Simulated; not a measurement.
Sg, 106 electrons, occupied as [Rn] 5f14 6d4 7s1.5 7p0.5 (fractional occupations, a model configuration).

Method: scalar-relativistic Kohn-Sham, r2SCAN, spin-polarised, spherical densities, finite nucleus; open shells are filled with parallel spins first (spin-orbit coupling, left out, can overturn this in heavy ions); meta-GGA in the generalised Kohn-Sham scheme; Fermi nuclear charge, rms radius 5.97 fm (estimated from 0.836 A^(1/3) + 0.57 fm); computed with a radial shooting solver on a logarithmic mesh with Libxc functionals.

Energy parts (hartree):
part                        energy
total                  -40459.4623
kinetic                 51261.4464
electron-nucleus      -105781.1184
Hartree                 14674.3376
exchange-correlation     -614.1279

Orbitals (lengths in bohr, moments of r in powers of bohr; <r^-3> diverges for s and p1/2; r(max) is where P^2 peaks; r(90%) holds 90 % of the orbital's charge):
| orbital | occ. | eigenvalue (hartree) | <1/r> | r(max) | r(90%) | <r^-3> |
|---|---|---|---|---|---|---|
| 1s up | 1 | -6095.642 | 163.2 | 0.006074 | 0.0205 | - |
| 1s down | 1 | -6095.642 | 163.2 | 0.006074 | 0.0205 | - |
| 2s up | 1 | -1209.830 | 38.59 | 0.03812 | 0.0718 | - |
| 2s down | 1 | -1209.826 | 38.59 | 0.03812 | 0.0718 | - |
| 2p up | 3 | -942.8632 | 29.10 | 0.03432 | 0.0734 | 89280 |
| 2p down | 3 | -942.8592 | 29.10 | 0.03432 | 0.0734 | 89280 |
| 3s up | 1 | -319.6182 | 13.95 | 0.1093 | 0.174 | - |
| 3s down | 1 | -319.6179 | 13.95 | 0.1093 | 0.174 | - |
| 3p up | 3 | -247.5598 | 11.36 | 0.1160 | 0.189 | 22980 |
| 3p down | 3 | -247.5595 | 11.36 | 0.1160 | 0.189 | 22980 |
| 3d up | 5 | -198.3923 | 10.31 | 0.09582 | 0.179 | 2177 |
| 3d down | 5 | -198.3901 | 10.31 | 0.09582 | 0.179 | 2177 |
| 4s up | 1 | -88.53458 | 6.107 | 0.2424 | 0.361 | - |
| 4s down | 1 | -88.53183 | 6.107 | 0.2424 | 0.361 | - |
| 4p up | 3 | -65.10415 | 5.123 | 0.2664 | 0.402 | 6507 |
| 4p down | 3 | -65.10217 | 5.123 | 0.2664 | 0.402 | 6507 |
| 4d up | 5 | -46.27851 | 4.600 | 0.2690 | 0.425 | 577.3 |
| 4d down | 5 | -46.27572 | 4.600 | 0.2690 | 0.425 | 577.3 |
| 4f up | 7 | -28.02826 | 4.249 | 0.2286 | 0.421 | 134.4 |
| 4f down | 7 | -28.02548 | 4.249 | 0.2286 | 0.421 | 134.4 |
| 5s up | 1 | -21.52176 | 2.846 | 0.4887 | 0.714 | - |
| 5s down | 1 | -21.51321 | 2.846 | 0.4887 | 0.714 | - |
| 5p up | 3 | -13.92235 | 2.381 | 0.5521 | 0.822 | 1743 |
| 5p down | 3 | -13.91582 | 2.380 | 0.5522 | 0.822 | 1742 |
| 5d up | 5 | -7.25972 | 2.020 | 0.6103 | 0.957 | 133.8 |
| 5d down | 5 | -7.25456 | 2.020 | 0.6104 | 0.957 | 133.7 |
| 5f up | 7 | -1.14141 | 1.518 | 0.7022 | 1.34 | 19.69 |
| 5f down | 7 | -1.12485 | 1.528 | 0.7017 | 1.32 | 19.92 |
| 6s up | 1 | -3.42287 | 1.236 | 1.002 | 1.55 | - |
| 6s down | 1 | -3.39243 | 1.247 | 0.9995 | 1.53 | - |
| 6p up | 3 | -1.57955 | 0.9392 | 1.224 | 2.00 | 284.3 |
| 6p down | 3 | -1.50196 | 0.9593 | 1.213 | 1.95 | 299.8 |
| 6d up | 4 | -0.20619 | 0.5686 | 1.736 | 3.55 | 9.258 |
| 6d down | 0 | -0.08046 | 0.5600 | 1.695 | 3.83 | 9.328 |
| 7s up | 1 | -0.32258 | 0.4372 | 2.495 | 4.23 | - |
| 7s down | 0.5 | -0.20374 | 0.3966 | 2.632 | 4.74 | - |
| 7p up | 0.5 | -0.06857 | 0.2751 | 3.667 | 7.04 | 20.40 |

The highest occupied level is 7p up at -1.866 eV. The configuration is held as typed, so some empty levels lie below it. Summed over all electrons, <r^2> = 90.75 bohr^2, which gives a Langevin (diamagnetic) susceptibility term of -71.9 x 10^-6 cm^3/mol.

The calculation behind this took 0.34 s of wall time on one thread of AMD EPYC 7R43. The host was shared with other jobs.
